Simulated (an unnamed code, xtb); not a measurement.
One start, two levels: C2H9FSi2, drawn as CC[SiH2][SiH2]F.

```xyz
14

Si    -0.6693     1.8672    -0.7525
Si     0.8149     0.1993    -0.8432
C      0.7844    -0.7816     0.7541
C     -0.5455    -1.5021     0.9342
F     -0.5907     2.7664    -2.1767
H     -2.0215     1.3112    -0.5968
H     -0.3583     2.7329     0.3944
H      2.1578     0.7663    -1.0341
H      0.4955    -0.6861    -1.9729
H      1.6073    -1.5263     0.7291
H      0.9536    -0.0895     1.6058
H     -0.7275    -2.1963     0.0861
H     -1.3784    -0.7704     0.9975
H     -0.5222    -2.0912     1.8750
```
Charge 0, spin multiplicity 1.

With GFN2-xTB in xtb the first stationary point (minimum) lies 7.00 kcal/mol below the start; the intended bonds are there; point group C1.

What does B3LYP (VWN5)/def2-TZVP, restricted in the unnamed code give from the same start?

The same connectivity: the first stationary point (minimum) lies 5.80 kcal/mol below the start; the intended bonds are there; point group C1.
Bond lengths (Å): Si1–Si2 2.359, Si1–F5 1.616, Si1–H6 1.484, Si1–H7 1.485, Si2–C3 1.894, Si2–H8 1.487, Si2–H9 1.487, C3–C4 1.535, C3–H10 1.095, C3–H11 1.095, C4–H12 1.092, C4–H13 1.093, C4–H14 1.092; angles (°): Si2–Si1–F5 109.4, Si2–Si1–H6 113.0, Si2–Si1–H7 111.8, F5–Si1–H6 107.1, F5–Si1–H7 107.3, H6–Si1–H7 108.0, Si1–Si2–C3 112.3, Si1–Si2–H8 108.0, Si1–Si2–H9 108.7, C3–Si2–H8 109.9, C3–Si2–H9 110.0, H8–Si2–H9 107.9, Si2–C3–C4 115.0, Si2–C3–H10 107.0 (the first ones only). B3LYP (VWN5): Another start of this set ends 16.6 kcal/mol lower at this level (C[SiH2]C[SiH2]F; C1). Bonds are judged by distance (1.2 times the sum of covalent radii, 1.32 for bridging hydrogen, 1.5 where pieces are held stiffly; atoms across a flat four-ring of two O, N, S or halogen bridges, and doubly bridged s-block atoms, are not joined).
